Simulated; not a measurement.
A nudged elastic band was laid between two geometries of C$_{2}$H$_{5}$BrF$_{2}$Sn (11 atoms, charge 0, multiplicity 1).

Computed with an electronic-structure code, RKS PBE-D4/def2-SVP.

| Item | Value |
| --- | --- |
| movable images | 7 |
| climbing image | yes |
| spring | 5.0 eV/Å² |
| optimiser | quadratic models (default) |
| start path | through a guess of the saddle point |
| force threshold | 0.05 eV/Å |
| iteration limit | 60 |
| end points | relaxed |

Initial state:

```xyz
11
Properties=species:S:1:pos:R:3
F -1.323 1.975 0.294
C -1.625 0.702 -0.099
F -1.976 -0.027 1.013
Sn 0.167 -0.280 -0.971
C 1.420 -0.673 0.771
Br 2.164 0.996 1.472
H -2.513 0.746 -0.773
H -0.313 -1.775 -1.710
H 0.993 0.745 -2.085
H 0.805 -1.120 1.574
H 2.266 -1.344 0.535
```

Final state:

```xyz
11
Properties=species:S:1:pos:R:3
F -0.983 1.959 0.341
C -1.570 0.811 -0.136
F -2.216 0.193 0.896
Sn 0.068 -0.479 -0.903
C 1.582 -0.346 0.661
Br 1.015 -1.334 2.253
H -2.331 1.107 -0.896
H -0.436 -2.115 -1.111
H 0.674 0.196 -2.382
H 2.555 -0.759 0.339
H 1.708 0.711 0.960
```

(1) What changes between the two ends?

(2) Give the energies along the band, and the barrier.

(3) What is the geometry of the highest image?

(4) What are the harmonic wavenumbers there?

Results:

(1) No bond is made or broken. The dihedral C2–Sn4–C5–H10 goes from 46 to -168°. The two ends are copies of one structure, up to a mirror image or an exchange of like atoms.

(2) The forces met the threshold. The highest image is number 4 of 0 to 8, 4.8 kJ/mol above the ends, which have the same energy within 2 meV. A vibrational analysis at the climbing image gives one clearly imaginary mode, 45i cm⁻¹: a first-order saddle point.

```json
{"image": "0", "path coordinate (Å)": "0.00", "energy (kJ/mol)": "0.0", "dihedral C2–Sn4–C5–H10 (°)": "46"}
{"image": "1", "path coordinate (Å)": "0.64", "energy (kJ/mol)": "0.8", "dihedral C2–Sn4–C5–H10 (°)": "65"}
{"image": "2", "path coordinate (Å)": "1.28", "energy (kJ/mol)": "2.5", "dihedral C2–Sn4–C5–H10 (°)": "83"}
{"image": "3", "path coordinate (Å)": "1.93", "energy (kJ/mol)": "4.1", "dihedral C2–Sn4–C5–H10 (°)": "102"}
{"image": "4", "path coordinate (Å)": "2.57", "energy (kJ/mol)": "4.8", "dihedral C2–Sn4–C5–H10 (°)": "120"}
{"image": "5", "path coordinate (Å)": "3.21", "energy (kJ/mol)": "4.1", "dihedral C2–Sn4–C5–H10 (°)": "138"}
{"image": "6", "path coordinate (Å)": "3.85", "energy (kJ/mol)": "2.4", "dihedral C2–Sn4–C5–H10 (°)": "156"}
{"image": "7", "path coordinate (Å)": "4.49", "energy (kJ/mol)": "0.7", "dihedral C2–Sn4–C5–H10 (°)": "174"}
{"image": "8", "path coordinate (Å)": "5.13", "energy (kJ/mol)": "0.0", "dihedral C2–Sn4–C5–H10 (°)": "-168"}
```

(3) 
```xyz
11
Properties=species:S:1:pos:R:3:forces:R:3
F -1.063 2.120 0.151 0.00 0.00 0.00
C -1.574 0.889 -0.154 -0.01 -0.01 0.00
F -2.137 0.353 0.972 0.00 0.00 0.00
Sn 0.062 -0.438 -0.867 0.00 0.00 0.00
C 1.580 -0.646 0.699 0.00 0.01 0.00
Br 1.149 0.350 2.326 0.00 0.00 0.00
H -2.382 1.028 -0.911 0.01 0.00 0.00
H -0.596 -1.997 -1.237 0.00 0.00 0.00
H 0.786 0.263 -2.276 0.00 0.00 0.00
H 1.685 -1.709 0.984 0.00 0.00 0.00
H 2.554 -0.270 0.333 0.00 0.00 0.00
```

(4) 45i, 47, 61, 119, 163, 235, 341, 459, 473, 512, 536, 602, 629, 675, 676, 1026, 1063, 1064, 1087, 1238, 1319, 1348, 1831, 1853, 2938, 3032, 3115 cm⁻¹.

The run took 110 s on 2 threads of Intel(R) Xeon(R) 6975P-C (Granite Rapids), with other jobs on the host, peak memory 0.22 GiB.
